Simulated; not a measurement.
Reaction R1 + R2 → P1 + P2, each structure at its B3LYP-D3(BJ)/def2-TZVP stationary point, reached from a drawn start (curvature not checked).
R1, Cl3Ti (SMILES [Cl][Ti]([Cl])[Cl]) (charge 0, multiplicity 2):
```xyz
4

Ti     0.000     0.000     0.000
Cl     2.202     0.000     0.000
Cl    -1.101     1.907     0.000
Cl    -1.101    -1.907     0.000
```
P1, Cl2Ti (SMILES [Cl][Ti][Cl]) (charge 0, multiplicity 3):
| atom | x (Å) | y (Å) | z (Å) |
|---|---|---|---|
| Ti | 0.0000 | 0.0000 | 0.0000 |
| Cl | 0.0000 | 0.0000 | 2.2491 |
| Cl | 0.0000 | 0.0000 | -2.2491 |
R2: H atom, charge 0, multiplicity 2.
P2: HCl (SMILES Cl), charge 0, multiplicity 1.

P less R. No zero-point or thermal terms; singlets are restricted closed shells; open shells are unrestricted; no spin–orbit coupling. The spin states of the d-block species are the ones drawn and need not be the lowest.

Frozen-core correlation throughout. CBS: X⁻³ extrapolation of the correlation energy, Hartree–Fock from the larger set.

The values were computed with an electronic-structure code (Gaussian basis) for Hartree–Fock, density functionals and correlated methods. No computed number here is a measurement.

PBE/def2-TZVPPD gives 0.237 eV for the reaction energy.

Question: Predict the shift from PBE, with its sign, for: r2SCAN/def2-TZVPPD, PBE0/def2-TZVPPD, wB97M-V/def2-TZVPPD, B2PLYP/def2-TZVPPD, MP2/CBS(def2-TZVPPD, def2-QZVPPD), MP2/CBS(def2-TZVPPD, def2-QZVPPD) + ΔCCSD(T)/def2-TZVPPD.

Answer: r2SCAN/def2-TZVPPD -0.119; PBE0/def2-TZVPPD -0.356; wB97M-V/def2-TZVPPD -0.475; B2PLYP/def2-TZVPPD -0.394; MP2/CBS(def2-TZVPPD, def2-QZVPPD) -0.361; MP2/CBS(def2-TZVPPD, def2-QZVPPD) + ΔCCSD(T)/def2-TZVPPD -0.478 eV. 0 of 6 lie above PBE; the widest gap is to MP2/CBS(def2-TZVPPD, def2-QZVPPD) + ΔCCSD(T)/def2-TZVPPD.

The program is a first-principles code.
